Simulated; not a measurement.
# Nudged elastic band run: BFH$_{3}$O$_{2}$

Input file:

```yaml
crystal:
  periodic: [false, false, false]
  atoms:
    - { symbol: B, position_ang: [0.057179, -0.088323, -0.093191] }
    - { symbol: F, position_ang: [-0.183332, 0.598593, 1.022813] }
    - { symbol: O, position_ang: [1.336658, -0.213612, -0.495978] }
    - { symbol: H, position_ang: [1.419735, -0.72286, -1.309996] }
    - { symbol: O, position_ang: [-0.966746, -0.637999, -0.790387] }
    - { symbol: H, position_ang: [-1.83028, -0.480909, -0.392462] }
    - { symbol: H, position_ang: [-0.043112, -0.253492, 3.652801] }
magnetization:
  spin_polarized: true
  initial_magnetization: 1
basis:
  gaussian: { orbitals: def2-SVP }
hamiltonian:
  xc: cam_b3lyp
neb:
  order_check: false
  images: 7
  f_tol: 0.5
  max_iterations: 60
  final_atoms:
    - { symbol: B, position_ang: [-0.1808175, -0.5455328, -0.85532814] }
    - { symbol: F, position_ang: [0.5343997, 0.40708985, 2.6436585] }
    - { symbol: O, position_ang: [0.76616203, -0.28807435, 0.08268275] }
    - { symbol: H, position_ang: [1.67501775, -0.34275374, -0.23307042] }
    - { symbol: O, position_ang: [-1.47525702, -0.49766498, -0.53106323] }
    - { symbol: H, position_ang: [-2.07964965, -0.69199443, -1.25497912] }
    - { symbol: H, position_ang: [0.5502467, 0.16032846, 1.74169966] }
  initial_path:
    images:
      - { positions_ang: [[0.057179, -0.088323, -0.093191], [-0.183332, 0.598593, 1.022813], [1.336658, -0.213612, -0.495978], [1.419735, -0.72286, -1.309996], [-0.966746, -0.637999, -0.790387], [-1.83028, -0.480909, -0.392462], [-0.043112, -0.253492, 3.652801]] }
      - { positions_ang: [[0.04249099, -0.06667433, -0.07042714], [-0.13817374, 0.4518157, 1.15906186], [1.30749459, -0.16006008, -0.54855954], [1.44638614, -0.7797763, -1.19574342], [-1.03059432, -0.48247875, -0.76976941], [-1.80427418, -0.57674689, -0.41750434], [-0.03322747, -0.18468136, 3.43654199]] }
      - { positions_ang: [[0.02780297, -0.04502566, -0.04766327], [-0.09301549, 0.30503841, 1.29531073], [1.27833118, -0.10650815, -0.60114109], [1.47303728, -0.8366926, -1.08149084], [-1.09444264, -0.3269585, -0.74915182], [-1.77826836, -0.67258478, -0.44254668], [-0.02334294, -0.11587072, 3.22028297]] }
      - { positions_ang: [[0.01311496, -0.02337699, -0.02489941], [-0.04785723, 0.15826111, 1.43155959], [1.24916776, -0.05295623, -0.65372263], [1.49968843, -0.89360889, -0.96723826], [-1.15829096, -0.17143825, -0.72853422], [-1.75226255, -0.76842267, -0.46758902], [-0.01345842, -0.04706007, 3.00402396]] }
      - { positions_ang: [[-0.00157305, -0.00172832, -0.00213555], [-0.00269897, 0.01148381, 1.56780845], [1.22000435, 0.00059569, -0.70630417], [1.52633957, -0.95052519, -0.85298568], [-1.22213928, -0.01591801, -0.70791663], [-1.72625673, -0.86426056, -0.49263136], [-0.00357389, 0.02175057, 2.78776494]] }
      - { positions_ang: [[-0.04638416, -0.13767944, -0.2154337], [0.1315757, 0.11038532, 1.83677097], [1.10654377, -0.07157182, -0.50905744], [1.56350911, -0.79858233, -0.69800687], [-1.28541872, -0.13635475, -0.66370328], [-1.81460496, -0.82119403, -0.6832183], [0.13488126, 0.05639504, 2.52624862]] }
      - { positions_ang: [[-0.09119528, -0.27363056, -0.42873184], [0.26585036, 0.20928683, 2.10573348], [0.99308319, -0.14373933, -0.31181071], [1.60067866, -0.64663947, -0.54302805], [-1.34869815, -0.25679149, -0.61948993], [-1.90295319, -0.77812749, -0.87380524], [0.27333641, 0.09103951, 2.2647323]] }
      - { positions_ang: [[-0.13600639, -0.40958168, -0.64202999], [0.40012503, 0.30818834, 2.37469599], [0.87962261, -0.21590684, -0.11456398], [1.6378482, -0.4946966, -0.38804924], [-1.41197759, -0.37722824, -0.57527658], [-1.99130142, -0.73506096, -1.06439218], [0.41179155, 0.12568398, 2.00321598]] }
      - { positions_ang: [[-0.1808175, -0.5455328, -0.85532814], [0.5343997, 0.40708985, 2.6436585], [0.76616203, -0.28807435, 0.08268275], [1.67501775, -0.34275374, -0.23307042], [-1.47525702, -0.49766498, -0.53106323], [-2.07964965, -0.69199443, -1.25497912], [0.5502467, 0.16032846, 1.74169966]] }
```

Launched with:

```bash
$ dft run input.yaml --threads 4 --pin off --max-ram 5120MiB --backend cpu --events-out ev --progress --plain --runs-dir out
```

Output, in part (warnings, iteration lines, the closing report on the highest movable image, with atoms numbered from 0):

```
NEB end point (image 0): max|allowed force component| = 2.000e-2 eV/Å (the criterion of neb.relax_end_points is 1.000e-1)
NEB end point (image 8): max|allowed force component| = 1.504e-2 eV/Å (the criterion of neb.relax_end_points is 1.000e-1)
NEB iter   1: max|band force component| = 1.595e3 eV/Å  barrier→ = 263.1374 eV  barrier← = 261.7808 eV  Δτ_max = 0.1994 Å  (300 SCF iters)
NEB iter   2: max|band force component| = 4.448e2 eV/Å  barrier→ = 69.3956 eV  barrier← = 68.0390 eV  Δτ_max = 0.1016 Å  (245 SCF iters)
NEB iter   3: max|band force component| = 3.396e2 eV/Å  barrier→ = 46.0292 eV  barrier← = 44.6727 eV  Δτ_max = 0.1023 Å  (242 SCF iters)
NEB iter   4: max|band force component| = 2.035e2 eV/Å  barrier→ = 28.2235 eV  barrier← = 26.8670 eV  Δτ_max = 0.1000 Å  (238 SCF iters)
NEB iter   5: max|band force component| = 1.175e2 eV/Å  barrier→ = 17.4030 eV  barrier← = 16.0465 eV  Δτ_max = 0.1939 Å  (230 SCF iters)
NEB iter   6: max|band force component| = 4.079e1 eV/Å  barrier→ = 8.0581 eV  barrier← = 6.7015 eV  Δτ_max = 0.1870 Å  (249 SCF iters)
NEB iter   7: max|band force component| = 7.050e0 eV/Å  barrier→ = 4.1412 eV  barrier← = 2.7846 eV  Δτ_max = 0.1017 Å  (240 SCF iters)
NEB iter   8: max|band force component| = 4.635e0 eV/Å  barrier→ = 4.0922 eV  barrier← = 2.7357 eV  Δτ_max = 0.0509 Å  (239 SCF iters)
NEB iter   9: max|band force component| = 4.357e0 eV/Å  barrier→ = 3.3225 eV  barrier← = 1.9660 eV  Δτ_max = 0.0503 Å  (234 SCF iters)
NEB iter  10: max|band force component| = 3.522e0 eV/Å  barrier→ = 3.0092 eV  barrier← = 1.6527 eV  Δτ_max = 0.1010 Å  (233 SCF iters)
NEB iter  11: max|band force component| = 2.572e0 eV/Å  barrier→ = 2.6024 eV  barrier← = 1.2458 eV  Δτ_max = 0.0992 Å  (229 SCF iters)
NEB iter  12: max|band force component| = 2.205e0 eV/Å  barrier→ = 2.1995 eV  barrier← = 0.8430 eV  Δτ_max = 0.0505 Å  (221 SCF iters)
NEB iter  13: max|band force component| = 6.555e-1 eV/Å  barrier→ = 2.0918 eV  barrier← = 0.7353 eV  Δτ_max = 0.1004 Å  (228 SCF iters)
NEB iter  14: max|band force component| = 9.216e-1 eV/Å  barrier→ = 2.0335 eV  barrier← = 0.6770 eV  Δτ_max = 0.1009 Å  (227 SCF iters)
NEB iter  15: max|band force component| = 7.602e-1 eV/Å  barrier→ = 2.0347 eV  barrier← = 0.6781 eV  Δτ_max = 0.1004 Å  (226 SCF iters)
NEB iter  16: max|band force component| = 5.940e-1 eV/Å  barrier→ = 2.0364 eV  barrier← = 0.6798 eV  Δτ_max = 0.1012 Å  (223 SCF iters)
NEB iter  17: max|band force component| = 6.198e-1 eV/Å  barrier→ = 2.0419 eV  barrier← = 0.6854 eV  Δτ_max = 0.0500 Å  (223 SCF iters)
NEB iter  18: max|band force component| = 5.710e-1 eV/Å  barrier→ = 2.0141 eV  barrier← = 0.6575 eV  Δτ_max = 0.0501 Å  (228 SCF iters)
NEB iter  19: max|band force component| = 6.281e-1 eV/Å  barrier→ = 1.9749 eV  barrier← = 0.6184 eV  Δτ_max = 0.0503 Å  (226 SCF iters)
NEB iter  20: max|band force component| = 5.716e-1 eV/Å  barrier→ = 1.9127 eV  barrier← = 0.5561 eV  Δτ_max = 0.0997 Å  (228 SCF iters)
NEB iter  21: max|band force component| = 6.865e-1 eV/Å  barrier→ = 1.7999 eV  barrier← = 0.4433 eV  Δτ_max = 0.0501 Å  (226 SCF iters)
NEB iter  22: max|band force component| = 3.705e-1 eV/Å  barrier→ = 1.7355 eV  barrier← = 0.3789 eV  CI = image 4  Δτ_max = 0.0000 Å  (432 SCF iters)
Total energy: -7528.24721677 eV, -276.6579823871 hartree
Atom 0 at    -0.059899    -0.716388     0.057791 Å, force    -0.122410    -0.069528    -0.288203 eV/Å
Atom 1 at     0.402718     0.549474     1.832138 Å, force     0.072008     0.333985     0.326939 eV/Å
Atom 2 at     0.830911    -0.356212    -0.895968 Å, force     0.142712    -0.050188     0.036551 eV/Å
Atom 3 at     1.738666    -0.581473    -0.665897 Å, force    -0.013604    -0.051509    -0.045472 eV/Å
Atom 4 at    -1.372458    -0.432447    -0.090008 Å, force    -0.088197    -0.412630     0.153941 eV/Å
Atom 5 at    -1.605277    -0.288192    -1.017847 Å, force     0.003709     0.284823    -0.074217 eV/Å
Atom 6 at    -0.144558     0.026637     2.373392 Å, force     0.005781    -0.034954    -0.109539 eV/Å
Dipole moment:     0.086026    -0.085264     0.093082 e Å
```

The run converged. The threshold of 0.5 eV/Å is loose, so the images may lie well off the minimum-energy path. The profile has 2 maxima (images 2, 4) with wells between them (image 3): this band takes more than one step, which may be the mechanism or a detour left from its start path. Neighbouring images differ by up to 1.6 eV, so the band resolves the path poorly. The order of the stationary point at the top wasn't checked.

Final band (atoms are numbered from 1 in the order of the input):

| image | path coordinate (Å) | energy (eV) | B1–F2 (Å) | F2–H7 (Å) |
| --- | --- | --- | --- | --- |
| 0 | 0.00 | 0.00 | 1.33 | 2.77 |
| 1 | 1.14 | 0.30 | 1.34 | 2.59 |
| 2 | 2.28 | 0.35 | 1.35 | 2.21 |
| 3 | 3.46 | 0.09 | 1.34 | 2.08 |
| 4 | 4.63 | 1.74 | 2.23 | 0.93 |
| 5 | 5.76 | 1.66 | 2.69 | 0.93 |
| 6 | 6.89 | 1.52 | 2.82 | 0.95 |
| 7 | 8.06 | 1.38 | 2.97 | 0.93 |
| 8 | 9.24 | 1.36 | 3.70 | 0.94 |

The run took 2.6 min on 4 threads of Arm Neoverse V1 (shared host), peak memory 0.2 GiB.
